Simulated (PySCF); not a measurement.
Level of theory: PBE-D3(BJ)/def2-TZVP // PBE0-D3(BJ)/def2-SVP run with PySCF. Isolated molecules, 0 K electronic values unless said otherwise. One relaxed conformer stands for a flexible species; it need not be the lowest. Excitations are Tamm–Dancoff values on a coarser integration grid. The basis has no diffuse functions, so Rydberg states are missing or too high.

Reference species (SMILES): `[Cl][In]([Cl])[Cl]` (neutral, multiplicity 1).

```
Item                    Value
-------------------  --------
LUMO                 -3.97 eV
S1 excitation (TDA)   4.18 eV
HOMO–LUMO gap         4.03 eV
```

Changed species: `C[N](C)[In]([N](C)C)[N](C)C` (3 of 3 Cl replaced by N(CH3)2; the reference has 0 of 3 Cl replaced by N(CH3)2).

### Question
What does the change do to the LUMO, S1 excitation (TDA) and HOMO–LUMO gap?

### Answer
the LUMO rises by 2.35 eV, to -1.62 eV; the S1 excitation (TDA) falls by 1.24 eV, to 2.94 eV; the HOMO–LUMO gap falls by 1.26 eV, to 2.77 eV.
